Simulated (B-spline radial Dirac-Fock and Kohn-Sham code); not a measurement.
# Electron momentum distribution of No⁸⁷⁺: Compton profiles

System: the No⁸⁷⁺ ion in the configuration [Ne] 3s2 3p3.

Input of the calculation (task.json; shells as n, l, electrons):

```json
{"items": [{
  "Z": 102,
  "q": 87,
  "cfg": [[1, 0, 2], [2, 0, 2], [2, 1, 6], [3, 0, 2], [3, 1, 3]],
  "A": 259,
  "rrms": 5.8989,
  "do": ["scatter"],
  "s": [0.0, 0.05, 0.1, 0.15, 0.2, 0.25, 0.3, 0.35, 0.4, 0.45, 0.5, 0.6, 0.7, 0.8, 0.9, 1.0, 1.1, 1.2, 1.4, 1.6, 1.8, 2.0, 2.5, 3.0, 3.5, 4.0, 5.0, 6.0],
  "pz": [0, 0.1, 0.15, 0.22, 0.32, 0.46, 0.68, 1.0, 1.5, 2.1, 3.2, 4.6, 6.8, 10.0, 15.0, 21.0, 31.0, 46.0, 68.0, 100.0, 150.0],
  "hv_scatter": [1000, 2000, 8047.8, 20000, 30000, 100000, 200000, 500000]
}]}
```

Command: `python xray_run.py task.json out`

Method: the impulse approximation on Dirac-Fock densities. Computed with an atomic code on a B-spline grid. pz is in atomic units of momentum; subshell profiles are per electron, for a selection of subshells; open shells are spread over both j values by their weights.

```csv
pz,J total,J 2s1/2,J 2p1/2,J 2p3/2,J 3p3/2
0,0.3087,0.0224,0.0106,0.0133,0.0299
1,0.3076,0.0223,0.0106,0.0133,0.0299
1.5,0.3063,0.0222,0.0106,0.0133,0.0299
2.1,0.3041,0.0221,0.0106,0.0133,0.0298
3.2,0.2982,0.0219,0.0106,0.0133,0.0297
4.6,0.2875,0.0214,0.0106,0.0133,0.0294
6.8,0.2650,0.0203,0.0106,0.0132,0.0280
10,0.2251,0.0181,0.0105,0.0131,0.0236
15,0.1652,0.0140,0.0103,0.0125,0.0135
21,0.1173,0.00918,0.00956,0.0111,0.00467
31,0.07478,0.00359,0.00762,0.00771,0.00166
46,0.03787,0.000826,0.00443,0.00344,0.00131
68,0.01541,0.000529,0.00168,0.000881,0.000393
100,0.005912,0.000401,0.000441,0.000140,6.03e-05
150,0.001952,0.000165,8.53e-05,1.43e-05,5.82e-06
```

J(0) = 0.3087. The 3s1/2 subshell gives the largest part, 29 %.

Mean momentum ⟨p⟩ by subshell (a.u.): 1s1/2 138, 2s1/2 49.6, 2p1/2 63.4, 2p3/2 47.4, 3s1/2 25.9, 3p1/2 30.5, 3p3/2 25.9.
